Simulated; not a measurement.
This geometry of BrH + CH4AlCl (9 atoms, charge 0, multiplicity 1) is a first-order saddle point.

Method: RHF/def2-SVP.

```xyz
9
Properties=species:S:1:pos:R:3
Al -0.036 0.180 -0.027
H -0.092 -0.094 1.611
C 1.677 0.020 -0.932
H 1.875 -1.019 -1.211
H 1.682 0.612 -1.851
H 2.505 0.364 -0.307
Cl -1.898 -0.241 -0.927
Br -0.178 2.583 1.100
H -0.146 1.098 1.697
```

Problem. Which two structures does it join? (They come from a converged band through this point; their orientation in space is the band's.)

Solution. Bonds broken: Al1–H2, Br8–H9. Bonds formed: Al1–Br8, H2–H9. BrH + CH4AlCl becomes CH3AlBrCl + H2.

First end point:

```xyz
9
Properties=species:S:1:pos:R:3
Al 0.064 -0.330 -0.001
H 0.005 -0.834 1.488
C 1.704 -0.050 -1.027
H 2.004 -0.981 -1.523
H 1.575 0.700 -1.812
H 2.538 0.259 -0.391
Cl -1.802 -0.287 -1.023
Br 0.044 2.681 1.161
H -0.742 2.346 2.282
```

Last end point:

```xyz
9
Properties=species:S:1:pos:R:3
Al -0.077 0.922 -0.613
H -0.271 -0.467 2.216
C 1.666 0.130 -0.941
H 1.656 -0.949 -0.769
H 1.962 0.292 -1.983
H 2.439 0.577 -0.311
Cl -1.851 -0.165 -0.933
Br -0.303 3.072 0.046
H 0.169 0.093 2.442
```

Problem. How far does it lie above each of them?

Solution. 0.67 eV above the first and 1.91 eV above the second. This is the barrier of this one path; another mechanism may lie lower. The orbitals stay closed-shell, which can raise the energy where a bond breaks towards radicals; this wasn't checked here.

The run took 2.5 min on 2 threads of Arm Neoverse V1, on a shared host, peak memory 0.24 GiB.
